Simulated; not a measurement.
C₂H₉BTe⁻, that is B(TeMe2)H3 with one electron more. The state is a doublet with charge -1. Geometry B3LYP-D4/def2-SVP, that of the neutral singlet; atoms count from 1.

```xyz
13

B    -1.117    1.147    1.209
Te   -0.883   -0.712   -0.163
C     0.983   -1.440    0.654
C     0.053    0.279   -1.843
H     1.620   -0.569    0.853
H     1.457   -2.133   -0.053
H     0.748   -1.955    1.595
H     0.769    1.006   -1.442
H     0.545   -0.461   -2.487
H    -0.740    0.800   -2.397
H    -1.401    0.636    2.277
H    -2.024    1.751    0.666
H    -0.011    1.651    1.131
```

In the def2 sets Te takes a core potential; there is no spin–orbit coupling. The highest occupied level of the charge -1 doublet lies above zero (up to 1.36 eV). By energy differences it is unbound by 0.23 eV (vertical, against the charge 0 singlet, at PBE0-D4/def2-TZVPD) and held by the finite basis.

Estimate the Mulliken populations from the PBE0/def2-TZVPD orbitals of the program.


| atom | charge (e) | spin (α − β) |
| --- | --- | --- |
| B1 | 0.03 | -0.23 |
| Te2 | -0.98 | 1.34 |
| C3 | -0.39 | -0.24 |
| C4 | -0.39 | -0.24 |
| H5 | 0.16 | 0.04 |
| H6 | 0.25 | -0.02 |
| H7 | 0.09 | 0.13 |
| H8 | 0.16 | 0.04 |
| H9 | 0.25 | -0.02 |
| H10 | 0.09 | 0.13 |
| H11 | -0.08 | 0.02 |
| H12 | -0.09 | 0.02 |
| H13 | -0.09 | 0.01 |
Mulliken values depend strongly on the basis. With diffuse functions, as here, like atoms can get unlike values, and bond orders can come out too low or too high.

Where does the spin sit?

Summed by element: B -0.23, Te 1.34, C -0.49, H 0.37, of 1 unpaired in all. Largest on single atoms: Te2 1.34, C3 -0.24, C4 -0.24.
